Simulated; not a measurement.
Calculated with an electronic-structure code (gas phase, PBE0-D4/def2-TZVP geometries, no zero-point term in ΔE). CBS: MP2 limit from def2 TZ/QZ plus the TZ coupled-cluster correction, frozen cores. This one scheme is used for every species. DFT in def2-TZVPP. B3LYP here is the variant with VWN-RPA as its local correlation; programs differ in this. One conformer a species, not always the lowest.

Consider the ligand exchange at the Si–C bond: `C=C[SiH](N)OC` + H–F → `CO[SiH](N)F` + ethylene.

CCSD(T)/CBS gives -36.2 kcal/mol.

Q: Another level gave -33.7 kcal/mol. Which?
A. CCSD/def2-TZVPP
B. PBE-D4/def2-TZVPP
C. B2PLYP/def2-TZVPP
D. B3LYP/def2-TZVPP

A: B. PBE-D4 -33.7, B3LYP -39.7, CCSD/def2-TZVPP -37.4, B2PLYP -38.7 kcal/mol.

Largest T1 diagnostic among the species: 0.011.

In def2-TZVPP, CCSD(T) changes the Hartree–Fock value by +7.3 kcal/mol (the triples alone add +1.2 kcal/mol) and MP2 changes it by +7.9 kcal/mol. The D4 term adds +2.7 kcal/mol with B3LYP and +1.5 kcal/mol with PBE0; it sums over pairs of atoms, weighted by their polarisabilities, and B3LYP, whose exchange is more repulsive, gets the larger term. From PBE to PBE0 (25 % exact exchange), in def2-TZVPP and without D4, ΔE moves by −0.7 kcal/mol.

CCSD(T)/CBS has its own doubt, a few kJ/mol and more with outer-core shells, so smaller differences from it don't rank the levels.

Wall-clock times of runs on species here: CCSD(T)/def2-TZVPP single point (4 runs), 0.25 to 45 s each. They ran on 2 to 4 threads of AMD EPYC 7R13 (where recorded), plus one NVIDIA H100 GPU for one of the runs. Some shared hosts and GPUs; development build.
